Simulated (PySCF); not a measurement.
From one molecule to another.

First species: B3H5O4Si.
Structure used (PBE0-D3(BJ)/def2-SVP), in Å, numbered top down from 1:
```
atom  x, y, z in Å
Si1    2.640   -0.386    0.035
O2     1.284    0.057   -0.858
B3    -0.003    0.140   -0.479
O4    -0.370   -0.145    0.825
B5    -1.680   -0.070    1.209
O6    -2.631    0.282    0.288
B7    -2.282    0.566   -1.010
O8    -0.970    0.507   -1.385
H9     2.858    0.587    1.142
H10    3.788   -0.359   -0.909
H11    2.461   -1.759    0.586
H12   -1.993   -0.309    2.345
H13   -3.129    0.864   -1.809
```

Second species: Hf(C5H4SH)Cl3, C5H5Cl3HfS (singlet state).
SMILES: `S[c-]12->[Hf+]345([Cl])([Cl])([Cl])<-[cH]([cH]->3[cH]->41)[cH]->52`

Levels: B3LYP/def2-SVPD for HOMO energy, LUMO energy, HOMO–LUMO gap and static isotropic polarisability; TDDFT B3LYP/def2-SVPD for lowest singlet excitation; TDA B3LYP/def2-SVPD for lowest triplet excitation (Tamm–Dancoff); ΔSCF B3LYP/def2-SVPD for vertical ionisation energy. Geometries: PBE0-D3(BJ)/def2-SVP. All species are isolated and taken at one optimised geometry (atoms past krypton carry core potentials, spin–orbit coupling is left out); the electronic structure was computed with PySCF and density fitting.

The conformers computed, where there is a choice (atom-mapped SMILES and torsion angles):
- `[SiH3:1][O:2][B:3]1[O:4][BH:5][O:6][BH:7][O:8]1`: Si1–O2–B3–O4 1°

```tsv
property	column X	column Y
HOMO energy	-6.98 eV	-9.16 eV
LUMO energy	-2.12 eV	-0.82 eV
HOMO–LUMO gap	4.86 eV	8.34 eV
lowest singlet excitation	4.03 eV	7.26 eV
lowest triplet excitation (Tamm–Dancoff)	3.69 eV	6.80 eV
static isotropic polarisability	152.4 au	74.2 au
vertical ionisation energy	8.81 eV	11.14 eV
```

(1) Which column belongs to which species?

(2) How does each property change from the first species to the second?

## Answers

(1) Column X is the second species and column Y the first. The first has 13 atoms and 66 electrons, the second 15 and 174.

(2) HOMO energy +2.18 eV; LUMO energy -1.30 eV; HOMO–LUMO gap -3.48 eV; lowest singlet excitation -3.23 eV; lowest triplet excitation (Tamm–Dancoff) -3.11 eV; static isotropic polarisability +78.2 au; vertical ionisation energy -2.33 eV.

On the first: S1 lies 1.08 eV below the HOMO–LUMO gap; its leading configuration is HOMO−1→LUMO, weight 0.63, beside HOMO−2→LUMO, weight 0.35. The ΔSCF ionisation energy exceeds −ε(HOMO) by 1.98 eV with B3LYP; the lowest state found was started with its hole in HOMO−1.

On the second: No computed singlet falls in the visible range (750 to 380 nm, 1.65 to 3.26 eV); S1 lies 0.77 eV above its blue end. The polarisability is 22.59 Å³ as a volume (1 au = 0.148185 Å³). Atoms past krypton carry effective core potentials; spin–orbit coupling is left out.

Of two timed runs behind this (TDDFT B3LYP/def2-SVPD; inputs of 13 to 15 atoms), the shorter needed 4.1 min of wall time and the longer 8.7 min, on one thread of Arm Neoverse V1 or Arm Neoverse V2. The hosts were shared with other jobs.
